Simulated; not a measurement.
Reaction (ligand exchange at a B–C bond): `CBCl` + `CCO` → `CCOBCl` + CH₄

Program: an electronic-structure code. Geometries: PBE0-D4/def2-TZVP. ΔE: electronic, gas phase. CCSD(T)/CBS adds triple-zeta CCSD(T) − MP2 to the extrapolated MP2 energy (def2 sets, frozen cores). This one scheme is used for every species. DFT in def2-TZVPP. B3LYP here is the variant with VWN-RPA as its local correlation; programs differ in this. Each species was taken in one conformer, which may not be the lowest.

`CBCl`:

Cartesian coordinates in Å:
```
C -0.306 0.302 0.578
B 0.384 -0.427 -0.601
Cl 0.442 0.269 -2.206
H -0.718 1.282 0.334
H 0.403 0.405 1.408
H -1.109 -0.335 0.969
H 0.904 -1.496 -0.483
```

`CCO`:

```xyz
9

C     0.635   -0.361   -0.548
C    -0.512    0.437    0.032
O    -1.040   -0.136    1.210
H     0.984    0.084   -1.483
H     0.326   -1.389   -0.747
H     1.484   -0.388    0.142
H    -1.345    0.471   -0.675
H    -0.199    1.476    0.210
H    -0.333   -0.194    1.859
```

`CCOBCl`:

Cartesian coordinates in Å:
```
C 0.747 -1.342 -0.109
C -0.512 -0.525 0.024
O -0.236 0.690 0.716
B -0.342 1.877 0.118
Cl 0.041 3.318 1.048
H 0.523 -2.299 -0.586
H 1.184 -1.539 0.871
H 1.488 -0.820 -0.718
H -1.262 -1.058 0.614
H -0.945 -0.301 -0.956
H -0.686 2.000 -1.021
```

CH₄:

Z-matrix (Å, degrees):
```
C
H 1 1.090
H 1 1.090 2 109.5
H 1 1.090 2 109.5 3 -120.0
H 1 1.090 2 109.5 3 120.0
```

```json
{"species": "`CBCl`", "B3LYP energy (Eh)": "-525.66304"}
{"species": "`CCO`", "B3LYP energy (Eh)": "-155.11293"}
{"species": "`CCOBCl`", "B3LYP energy (Eh)": "-640.29221"}
{"species": "CH₄", "B3LYP energy (Eh)": "-40.53912"}
```

Q: Work out ΔE.

A: ΔE = (-640.29221) + (-40.53912) − (-525.66304) − (-155.11293) = -0.05536 Eh = -145.3 kJ/mol. CCSD(T)/CBS gives -142.7 kJ/mol.

Largest T1 diagnostic among the species: 0.012.

Leaving LDA and LC-ωPBE aside and taking each functional with its dispersion term where it has one, the values, not all of them listed here, spread over 11.0 kJ/mol, from CAM-B3LYP-D4 to revPBE-D4. LDA lies −5.9 kJ/mol from PBE without D4. At CCSD(T), def2-SVP lies −18.0 kJ/mol from the extrapolated value and def2-TZVPP −2.1 kJ/mol.

Wall-clock times of runs on species here (5 to 11 atoms): revPBE-D4/def2-TZVPP single point (4 runs), 0.25 to 1.8 s each; PBE-D4/def2-TZVPP single point (4 runs), 0.3 to 2.1 s each; PBE0-D4/def2-TZVPP single point (4 runs), 0.25 to 2.2 s each; CAM-B3LYP-D4/def2-TZVPP single point (4 runs), 0.35 to 2.4 s each; PBE0-D4/def2-TZVP relaxation (4 runs), 0.85 to 17 s each; PBE0-D4/def2-TZVP vibrational analysis (4 runs), 1.7 to 70 s each. They ran on 2 to 4 threads of Intel Xeon Platinum 8581C (where recorded). Some hosts were shared, and the program was a development build.
